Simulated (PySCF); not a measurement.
## Electronic structure of Bk²⁺ (berkelium, charge +2) at the PBE level

Configuration: [Rn] 5f8 7s1, 7s spin antiparallel (an excited configuration). Calculation: PySCF 2.14, in cc-pVDZ-X2C (9s8p6d4f1g, 100 functions); the spin-free X2C one-electron Hamiltonian (Gaussian nucleus).

* Total energy: -32078.40 hartree
* One-electron energy: -43397.76 hartree
* Hartree (Coulomb) energy: 11857.47 hartree
* Exchange-correlation energy: -538.11 hartree
* ⟨S²⟩: 9.7541
* ⟨L²⟩: 12.216
* Sum of ⟨r⟩: 51.43 bohr
* Sum of ⟨r²⟩: 63.29 bohr²
* Traceless quadrupole moment −½Σ⟨3z² − r²⟩ along its main axis: -1.05 e·bohr²
* Langevin diamagnetic susceptibility: -50.1 ×10⁻⁶ cm³/mol
* Time after the integrals: of the order of 7 core-seconds

```tsv
shell	electrons	mean orbital energy (hartree)	spread (hartree)	rms radius, mean of both spins (bohr)
1s β	1	-4826.50509	0	0.0141
1s α	1	-4826.50480	0	0.0141
2s α	1	-921.38914	0	0.0570
2s β	1	-921.38806	0	0.0570
2p α	3	-758.89764	0.00462	0.0545
2p β	3	-758.89651	0.00441	0.0545
3s α	1	-237.20787	0	0.146
3s β	1	-237.18047	0	0.146
3p α	3	-192.41704	0.02204	0.152
3p β	3	-192.38828	0.01666	0.152
3d α	5	-153.32118	0.01786	0.140
3d β	5	-153.29825	0.01465	0.140
4s α	1	-62.82958	0	0.312
4s β	1	-62.81162	0	0.312
4p α	3	-48.11234	0.03445	0.338
4p β	3	-48.09716	0.03146	0.338
4d α	5	-33.41114	0.03222	0.354
4d β	5	-33.39440	0.02979	0.354
4f α	7	-18.73480	0.04013	0.347
4f β	7	-18.70822	0.03334	0.347
5s α	1	-14.85731	0	0.637
5s β	1	-14.76902	0	0.637
5p α	3	-10.16371	0.06816	0.717
5p β	3	-10.05135	0.04680	0.717
5d α	5	-5.26052	0.06066	0.841
5d β	5	-5.12641	0.04187	0.841
6s α	1	-2.74568	0	1.40
6s β	1	-2.62589	0	1.40
6p α	3	-1.60207	0.03603	1.73
6p β	3	-1.51909	0.02248	1.73
5f α	7	-0.91081	0.06997	1.28
5f β	1	-0.78463	0	1.28
7s β	1	-0.62012	0	3.63
```

Spin-orbit coupling, absent here, splits the open shell strongly. With the s spin flipped the determinant is a mixture of two multiplicities, not a spectroscopic state.

Densities and radii are taken from the X2C orbitals without a picture-change correction, which distorts them close to the nucleus.
